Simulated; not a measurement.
K3+, configuration [Ne] 3s2 3p4 (the NIST ground configuration).

Method: scalar-relativistic Kohn-Sham, PBE, spin-unpolarised, spherical densities, finite nucleus; Fermi nuclear charge, rms radius 3.4349 fm; computed with a radial shooting solver on a logarithmic mesh with Libxc functionals.

Energy parts (hartree):
part                       energy
total                  -599.03047
kinetic                 602.71148
electron-nucleus      -1402.28555
Hartree                 232.69822
exchange-correlation    -32.15462

Orbitals (lengths in bohr, moments of r in powers of bohr; r(90%) holds 90 % of the orbital's charge):
orbital,occ.,eigenvalue (hartree),r(90%)
1s,2,-131.0566,0.145
2s,2,-14.54926,0.603
2p,6,-11.86261,0.578
3s,2,-2.66067,1.78
3p,4,-2.01326,1.97
3d,0,-1.08096,2.52
4s,0,-0.83880,4.24

The highest occupied level is 3p at -54.784 eV. The density falls to 0.001 e/bohr^3 at r = 2.89 bohr. For comparison, the ionisation energy in NIST's Atomic Spectra Database is 60.92 eV (semi-empirical). In exact Kohn-Sham theory the highest level is minus the ionisation energy, but local and semilocal functionals leave it too shallow, through self-interaction and a potential that decays too fast; potentials with the right tail come closer.

Beside tabulated values, note that spin-unpolarised runs miss the spin-polarisation part of the exchange energy of open shells.

The calculation behind this took 0.09 s of wall time on one thread (processor not recorded).
